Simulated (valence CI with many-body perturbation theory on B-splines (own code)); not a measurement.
## Rg LXIII: E2, M1 decay

Method: configuration interaction combined with many-body perturbation theory (CI+MBPT): three valence electrons over a frozen Dirac-Fock core [Kr] 4d10, a basis of 8 s, 8 p, 9 d, 9 f, 6 g, 3 h, 2 i functions for each j, with the one-electron correlation potential Σ1 (screened to all orders), the two-electron term Σ2, the three-electron term Σ3, Breit, model QED; selected single and double excitations, second order for the rest (own B-spline code, finite nucleus).

The last digits are not significant, and no measured levels were compared; by estimate large intervals hold to a few tenths of a per cent, small ones and those within an open d or f shell to about a per cent. Core correlation moves these levels by up to 12000 cm⁻¹, and in measured spectra 5 to 20 % of such shifts remained as error; rates that hang on mixing are uncertain with them. Only levels of the ground parity were solved; by the run's estimate the other parity begins above the list, which can be wrong where configurations are misplaced. The start configuration was taken from a lighter ion of the sequence.

Lines 51 to 100 of 120 in falling wavelength, among levels below 1307300 cm⁻¹, chosen from the decays that carry over 1 % of a level's rate. Wavelengths and rates use the calculated energies. Electric multipoles are in the length gauge, E1 and E2 with the static RPA response of the core. Weak lines are less certain than strong ones. Lines between different terms over intervals too small for the method are left out, as are lines whose strength nearly cancels. The highest levels of a list are the least certain. Branching is blank where the lifetime is uncertain.

Levels are named by their leading jj configuration (3d3/2^4 stands for four electrons in 3d with j = 3/2), which in mixed levels can hold well under half, so a name can repeat and another be missing. Letters in brackets count levels of one name in rising energy.

| λ vac (Å) | Upper | Lower | Type | A (s⁻¹) | Branch % |
| --- | --- | --- | --- | --- | --- |
| 297.7 | (4f5/2 4f7/2^2) J=13/2 [b] | (4f5/2^2 4f7/2) J=11/2 [b] | M1 | 1.71e+05 | 42.9 |
| 296.6 | (4f5/2 4f7/2^2) J=7/2 [a] | (4f5/2^2 4f7/2) J=7/2 [a] | M1 | 2.58e+05 | 22.9 |
| 296.0 | (4f5/2 4f7/2^2) J=15/2 | (4f5/2^2 4f7/2) J=13/2 | M1 | 3.57e+05 | 52.6 |
| 295.0 | (4f5/2 4f7/2^2) J=11/2 [a] | (4f5/2^2 4f7/2) J=13/2 | M1 | 4.69e+04 | 6.7 |
| 293.7 | (4f5/2 4f7/2^2) J=7/2 [a] | (4f5/2^2 4f7/2) J=5/2 [a] | M1 | 7.53e+05 | 67.0 |
| 288.6 | (4f7/2^3) J=11/2 | (4f5/2 4f7/2^2) J=9/2 [b] | M1 | 5.17e+05 | 33.8 |
| 286.5 | (4f5/2 4f7/2^2) J=3/2 [a] | (4f5/2^2 4f7/2) J=3/2 [a] | M1 | 9.16e+05 | 80.4 |
| 286.1 | (4f5/2 4f7/2^2) J=7/2 [b] | (4f5/2^2 4f7/2) J=9/2 [b] | M1 | 1.09e+04 | 1.3 |
| 283.9 | (4f5/2 4f7/2^2) J=3/2 [a] | (4f5/2^2 4f7/2) J=5/2 [a] | M1 | 1.32e+05 | 11.6 |
| 281.9 | (4f5/2 4f7/2^2) J=13/2 [a] | (4f5/2^2 4f7/2) J=11/2 [a] | M1 | 1.35e+06 | 90.8 |
| 281.2 | (4f7/2^3) J=9/2 | (4f5/2 4f7/2^2) J=7/2 [a] | M1 | 6.34e+05 | 41.7 |
| 280.5 | (4f5/2 4f7/2^2) J=3/2 [b] | (4f5/2^2 4f7/2) J=3/2 [b] | M1 | 2.86e+05 | 22.7 |
| 279.8 | (4f5/2 4f7/2^2) J=3/2 [b] | (4f5/2^2 4f7/2) J=1/2 | M1 | 5.98e+05 | 47.4 |
| 279.4 | (4f5/2 4f7/2^2) J=3/2 [b] | (4f5/2^2 4f7/2) J=5/2 [b] | M1 | 1.75e+05 | 13.9 |
| 279.1 | (4f5/2 4f7/2^2) J=9/2 [a] | (4f5/2^2 4f7/2) J=9/2 [a] | M1 | 8.12e+05 | 66.6 |
| 278.8 | (4f7/2^3) J=9/2 | (4f5/2 4f7/2^2) J=11/2 [a] | M1 | 1.77e+05 | 11.6 |
| 274.1 | (4f5/2^2 4f7/2) J=9/2 [a] | (4f5/2^3) J=9/2 | M1 | 5.53e+05 | 99.9 |
| 271.7 | (4f5/2 4f7/2^2) J=13/2 [b] | (4f5/2^2 4f7/2) J=15/2 | M1 | 5.46e+04 | 13.7 |
| 270.2 | (4f5/2 4f7/2^2) J=5/2 [b] | (4f5/2^2 4f7/2) J=3/2 [b] | M1 | 2.75e+05 | 18.4 |
| 270.1 | (4f5/2 4f7/2^2) J=11/2 [a] | (4f5/2^2 4f7/2) J=9/2 [a] | M1 | 4.47e+05 | 64.1 |
| 269.8 | (4f7/2^3) J=9/2 | (4f5/2 4f7/2^2) J=9/2 [a] | M1 | 6.19e+05 | 40.7 |
| 269.3 | (4f5/2 4f7/2^2) J=5/2 [b] | (4f5/2^2 4f7/2) J=5/2 [b] | M1 | 6.00e+05 | 40.1 |
| 267.8 | (4f5/2 4f7/2^2) J=7/2 [a] | (4f5/2^2 4f7/2) J=9/2 [a] | M1 | 2.16e+04 | 1.9 |
| 267.6 | (4f5/2 4f7/2^2) J=5/2 [a] | (4f5/2^2 4f7/2) J=7/2 [a] | M1 | 2.00e+05 | 28.2 |
| 267.5 | (4f5/2 4f7/2^2) J=5/2 [a] | (4f5/2^2 4f7/2) J=3/2 [a] | M1 | 2.38e+05 | 33.6 |
| 267.4 | (4f5/2 4f7/2^2) J=9/2 [b] | (4f5/2^2 4f7/2) J=7/2 [a] | M1 | 9.11e+04 | 8.4 |
| 266.4 | (4f7/2^3) J=15/2 | (4f5/2 4f7/2^2) J=13/2 [a] | M1 | 1.05e+06 | 71.2 |
| 265.3 | (4f5/2 4f7/2^2) J=17/2 | (4f5/2^2 4f7/2) J=15/2 | M1 | 3.62e+05 | 99.4 |
| 265.2 | (4f5/2 4f7/2^2) J=5/2 [a] | (4f5/2^2 4f7/2) J=5/2 [a] | M1 | 8.50e+04 | 12.0 |
| 263.3 | (4f5/2^2 4f7/2) J=5/2 [b] | (4f5/2^3) J=3/2 | M1 | 2.36e+05 | 38.6 |
| 262.9 | (4f5/2^2 4f7/2) J=1/2 | (4f5/2^3) J=3/2 | M1 | 4.24e+05 | 99.6 |
| 262.4 | (4f5/2^2 4f7/2) J=3/2 [b] | (4f5/2^3) J=3/2 | M1 | 6.23e+03 | 2.8 |
| 262.1 | (4f5/2 4f7/2^2) J=9/2 [c] | (4f5/2^2 4f7/2) J=9/2 [b] | M1 | 1.63e+05 |  |
| 261.4 | (4f5/2 4f7/2^2) J=5/2 [c] | (4f5/2^2 4f7/2) J=7/2 [c] | M1 | 4.89e+05 | 64.3 |
| 258.8 | (4f7/2^3) J=11/2 | (4f5/2 4f7/2^2) J=11/2 [a] | M1 | 2.48e+05 | 16.2 |
| 258.2 | (4f5/2 4f7/2^2) J=7/2 [b] | (4f5/2^2 4f7/2) J=5/2 [b] | M1 | 5.92e+05 | 70.7 |
| 255.2 | (4f5/2 4f7/2^2) J=5/2 [b] | (4f5/2^2 4f7/2) J=7/2 [b] | M1 | 2.48e+05 | 16.6 |
| 253.7 | (4f5/2 4f7/2^2) J=1/2 | (4f5/2^2 4f7/2) J=3/2 [a] | M1 | 4.61e+04 | 6.5 |
| 252.5 | (4f5/2^2 4f7/2) J=13/2 | (4f5/2^3) J=9/2 | E2 | 5.93e+01 | 1.5 |
| 251.0 | (4f7/2^3) J=11/2 | (4f5/2 4f7/2^2) J=9/2 [a] | M1 | 2.90e+05 | 19.0 |
| 251.0 | (4f5/2 4f7/2^2) J=9/2 [a] | (4f5/2^2 4f7/2) J=11/2 [a] | M1 | 1.23e+05 | 10.1 |
| 249.8 | (4f5/2 4f7/2^2) J=11/2 [b] | (4f5/2^2 4f7/2) J=13/2 | M1 | 5.78e+04 | 9.6 |
| 249.4 | (4f5/2^2 4f7/2) J=7/2 [a] | (4f5/2^3) J=9/2 | M1 | 1.35e+05 | 87.9 |
| 247.5 | (4f5/2 4f7/2^2) J=13/2 [b] | (4f5/2^2 4f7/2) J=13/2 | M1 | 1.66e+05 | 41.8 |
| 245.2 | (4f5/2 4f7/2^2) J=7/2 [b] | (4f5/2^2 4f7/2) J=7/2 [b] | M1 | 7.80e+04 | 9.3 |
| 243.7 | (4f5/2 4f7/2^2) J=11/2 [a] | (4f5/2^2 4f7/2) J=11/2 [a] | M1 | 1.56e+05 | 22.4 |
| 242.5 | (4f5/2 4f7/2^2) J=7/2 [c] | (4f5/2^2 4f7/2) J=9/2 [b] | M1 | 3.23e+05 |  |
| 240.4 | (4f5/2 4f7/2^2) J=9/2 [c] | (4f5/2^2 4f7/2) J=11/2 [b] | M1 | 2.07e+05 |  |
| 237.5 | (4f5/2 4f7/2^2) J=3/2 [b] | (4f5/2^2 4f7/2) J=5/2 [a] | M1 | 1.98e+05 | 15.7 |
| 231.9 | (4f5/2 4f7/2^2) J=5/2 [b] | (4f5/2^2 4f7/2) J=7/2 [a] | M1 | 1.62e+05 | 10.8 |

The calculation behind this took 74 s of wall time on one thread of Intel Xeon 6975P-C (Granite Rapids). The host was shared, so the time is rough.
